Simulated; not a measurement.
Geometry (Å), basis def2-TZVPD:
```xyz
2

Ag     0.00000     0.00000    -1.43375
I      0.00000     0.00000     1.27144
```

Output of a run of the program:

```
WARN dft: RAYON_NUM_THREADS=1 ignored (pool sized by the plan → 1); use --threads N
Functional definition: BLYP
integrals: 0.03 GiB planned
767 factors; their error is unknown
mean field: 0.30 GiB planned
mean field evaluation 1: about -12081.1774 eV, gradient 5.7e1 eV
mean field evaluation 2: about -11776.1993 eV, gradient 2.7e2 eV
mean field evaluation 4: about -12081.5456 eV, gradient 3.6e1 eV
mean field evaluation 8: about -12090.8343 eV, gradient 3.8e0 eV
mean field evaluation 16: about -12090.9030 eV, gradient 2.9e-3 eV
mean field evaluation 32: about -12089.7454 eV, gradient 3.7e0 eV
mean field evaluation 64: about -12090.4985 eV, gradient 2.2e0 eV
mean field -12090.90304239 eV, -444.3324912993 hartree, gradient 5.3e-6 eV, S^2 0.752401; 10 other end points of the search recorded, 0 dependent functions left out
the calculation of the forces begins
reference -12090.90329647 eV, -444.3325006366 hartree; 22, 21 occupied and 77, 78 virtual orbitals, 767 factors
Total energy: -12090.90329647 eV, -444.3325006366 hartree
Atom 0 at    -0.000000    -0.000000    -1.433751 Å, force    -0.000000    -0.000000     0.110878 eV/Å
Atom 1 at     0.000000     0.000000     1.271440 Å, force     0.000000     0.000000    -0.110878 eV/Å
Dipole moment:     0.000000     0.000000    -0.461347 e Å
```

Q: Write an input that produces this run.

A: One answer among several that fit: 
Input:
```yaml
crystal:
  periodic: [false, false, false]
  atoms:
    - {symbol: Ag, position_ang: [-0.00000000, -0.00000000, -1.43375140]}
    - {symbol: I, position_ang: [0.00000000, 0.00000000, 1.27143992]}
basis:
  gaussian:
    orbitals: def2-TZVPD
hamiltonian:
  xc: {name: BLYP}
total_charge: 1
magnetization: {spin_polarized: true, initial_magnetization: 1}
output: {forces: true}
```
